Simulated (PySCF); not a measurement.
Worked example: the step energy

An elementary step of CH4BCl2F, singlet (BCl₂F ([F][B]([Cl])[Cl]) + CH₄ → CH₃BCl₂ ([CH3][B]([Cl])[Cl]) + HF; B–F, H–C broken or loosened, B–C, F–H formed or tightened). “Start” and “end” are the PBE0-D4/def2-TZVP structures reached by relaxing down either side of its saddle point, with the molecules still in contact.

PySCF 2.14 with density fitting (its default auxiliary sets; JK sets also for MP2 and CCSD(T)); basis: def2-TZVPP and def2-QZVPP; cores frozen in the correlated methods.

Energies in eV:

| quantity | end | start |
| --- | --- | --- |
| Hartree–Fock, triple zeta (X = 3) | -29483.77302 | -29485.22726 |
| Hartree–Fock, quadruple zeta (X = 4) | -29484.65858 | -29486.12273 |
| MP2 correlation, X = 3 | -25.17023 | -24.96368 |
| MP2 correlation, X = 4 | -27.46711 | -27.22119 |
| CCSD(T) correlation, X = 3 | -27.57228 | -27.40160 |

(1) Work out the step energy at the basis limit: extrapolate Hartree–Fock as E(X) = E∞ + A exp(−7.88 √X) and the MP2 correlation as E(X) = E∞ + B X^−2.97 (the exponents that Neese and Valeev fitted for def2-TZVPP and QZVPP), then add CCSD(T) − MP2 in triple zeta.

T1 diagnostic: at most 0.011.

Results:

(1) Each step is linear, so take the differences first (end − start): Hartree–Fock 1.45424 (X = 3) and 1.46415 (X = 4); MP2 correlation -0.20655 and -0.24592; CCSD(T) correlation -0.17068.
Two points give E∞ = E(4) + w [E(4) − E(3)], with w = 1/(exp(7.88 (2 − √3)) − 1) = 0.1377 for Hartree–Fock and w = 1/((4/3)^2.97 − 1) = 0.7407 for the correlation.
Hartree–Fock: 1.46415 + 0.1377 × 0.00991 = 1.4655 eV.
MP2 correlation: -0.24592 + 0.7407 × (-0.03937) = -0.2751 eV.
CCSD(T) − MP2: -0.17068 − (-0.20655) = 0.0359 eV.
Sum: 1.4655 + (-0.2751) + 0.0359 = 1.2263 eV, or 28.28 kcal/mol. Plain CCSD(T) in triple zeta gives 1.2836 eV, so the larger basis shifts the result by -0.0573 eV.

Labels in which every atom is bracketed show which atoms are joined, not bond orders.

For scale, one of the runs: CCSD(T)/def2-TZVPP, 233 basis functions, launched by `OMP_NUM_THREADS=4 python run.py`. Hardware: 4 CPU threads of an Intel Xeon, shared host. Wall time 24 min; peak host memory 4.8 GiB.
